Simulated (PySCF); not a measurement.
Static response to an electric field

C5H9NOSi.
Structure used (GFN2-xTB), in Å, numbered top down from 1:
```xyz
17
C5H9NOSi angstrom
C      0.995   -2.117   -1.199
C      0.463   -1.162   -0.699
C     -0.130   -0.004   -0.129
N      0.343    1.164   -0.182
Si     1.743    1.889   -0.862
C     -1.422   -0.224    0.636
C     -1.113   -1.065    1.886
O     -2.008    1.000    0.974
H      1.451   -2.958   -1.631
H      2.414    2.449    0.309
H      2.652    1.013   -1.607
H      1.179    2.916   -1.734
H     -2.128   -0.779    0.001
H     -0.713   -2.034    1.600
H     -2.028   -1.204    2.455
H     -0.389   -0.546    2.511
H     -1.317    1.675    0.856
```

Level: CAM-B3LYP/def2-SVPD (PySCF), static field, nuclei fixed, core orbitals frozen in the response. The polarisability tensor in these axes (au):

```
x    93.29   4.05 -14.84
y     4.05 115.60   2.92
z   -14.84   2.92  85.29
```

Q: What are the eigenvalues, a third of the trace, and Δα (Δα² = ½Σ(αi − αj)² over the three pairs)?

A: Principal values 73.38, 104.48 and 116.32 au; mean 98.06 au = 14.53 Å³ = 16.17 × 10⁻⁴⁰ C²·m²/J; Δα = 38.42 au (39 % of the mean).

Q: What is the dipole moment, and where does it point?

A: (2.09, -2.24, -1.03) D, 3.23 D in size, pointing from the negative to the positive side. Measured along this direction, the outermost atoms are O8 and H17 at the negative end and H9 at the positive end.

Q: Find the Langevin capture rate constant for H3O+ (19.018 u) meeting this molecule (127.045 u), k = 2.342 × 10⁻⁹ cm³/s × √(α in Å³ / reduced mass in u).

A: The reduced mass is 16.54 u, so k = 2.20 × 10⁻⁹ cm³/s. The formula leaves out the permanent dipole, which adds to the capture rate.

Q: What are the principal values of the traceless quadrupole moment, Θ = ½Σq(3rr − r²1), about the centre of nuclear charge?

A: -7.12, -0.83, 7.95 D·Å. The values depend on the origin, since the dipole doesn't vanish. The electronic extent ⟨r²⟩ about the same centre is 1364 bohr², a root-mean-square distance of 2.37 Å for the 68 electrons.

Q: Form Σ f/ω² (atomic units) for the 8 lowest TDDFT singlets, given as eV and f, and set it beside the mean polarisability, which is this sum over all singlets: 4.18, 0.0015; 5.17, 0.0057; 5.65, 0.0321; 5.77, 0.1937; 6.75, 0.0004; 6.89, 0.0254; 7.06, 0.0059; 7.33, 0.2031.

A: They add up to 8.55 au, 8.7 % of the 98.06 au; the largest single term is 4.30 au, from the state at 5.77 eV. Terms in order: 0.06, 0.16, 0.74, 4.30, 0.01, 0.40, 0.09, 2.80 au. Higher excitations give the rest. The strengths listed sum to 0.468.

Isolated species at its GFN2-xTB geometry (one conformer only).

The TDDFT CAM-B3LYP/def2-SVPD run behind this (17 atoms in its input) took 2.1 min of wall time on one thread of Arm Neoverse N1, with a peak memory of 1.1 GiB. The host was shared, so the time is rough.
